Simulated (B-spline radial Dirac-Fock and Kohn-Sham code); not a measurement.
**X-ray scattering factor of Br⁴⁺**

System: Br⁴⁺, configuration [Ar] 3d10 4s2 4p1, inside a Watson sphere of charge -4 and radius 1.6 Å (a model of the Madelung potential; inside it an electron's potential energy is raised by 36.0 eV).

Level of theory: Dirac-Fock orbitals of the configuration average with a finite nucleus; a radial atomic solver. f₀ is the Fourier transform of the spherical electron density, S the Waller-Hartree incoherent function, and s = sin θ/λ. The electron scattering factor follows from the Mott-Bethe formula f_e = 0.023934 Å⁻¹·(Z − f₀)/s².

| s (Å⁻¹) | f₀ | S | f_e (Å) |
| --- | --- | --- | --- |
| 0 | 31.000 | 0.000 | – |
| 0.05 | 30.709 | 0.365 | 41.081 |
| 0.1 | 29.886 | 1.334 | 12.240 |
| 0.15 | 28.661 | 2.619 | 6.743 |
| 0.2 | 27.193 | 3.957 | 4.672 |
| 0.25 | 25.622 | 5.216 | 3.591 |
| 0.3 | 24.048 | 6.378 | 2.912 |
| 0.35 | 22.523 | 7.474 | 2.438 |
| 0.4 | 21.069 | 8.536 | 2.084 |
| 0.45 | 19.687 | 9.573 | 1.810 |
| 0.5 | 18.374 | 10.581 | 1.592 |
| 0.6 | 15.950 | 12.479 | 1.267 |
| 0.7 | 13.806 | 14.190 | 1.035 |
| 0.8 | 11.972 | 15.725 | 0.861 |
| 0.9 | 10.459 | 17.106 | 0.725 |
| 1 | 9.251 | 18.344 | 0.616 |
| 1.1 | 8.308 | 19.446 | 0.528 |
| 1.2 | 7.581 | 20.419 | 0.456 |
| 1.4 | 6.576 | 22.027 | 0.347 |
| 1.6 | 5.914 | 23.280 | 0.272 |
| 1.8 | 5.397 | 24.287 | 0.219 |
| 2 | 4.928 | 25.123 | 0.180 |
| 2.5 | 3.830 | 26.713 | 0.119 |
| 3 | 2.903 | 27.788 | 0.085 |
| 3.5 | 2.231 | 28.505 | 0.064 |
| 4 | 1.790 | 28.991 | 0.050 |
| 5 | 1.336 | 29.608 | 0.032 |
| 6 | 1.123 | 30.010 | 0.023 |

f₀ starts at the number of electrons, 31, and has fallen to half at s ≈ 0.62 Å⁻¹. The sum of ⟨r²⟩ over the electrons is 16.04 bohr². For an ion f_e diverges as s goes to zero, because of the net charge.

Values without a named source are computed, but for edge energies of neutral atoms, which are taken from tables.
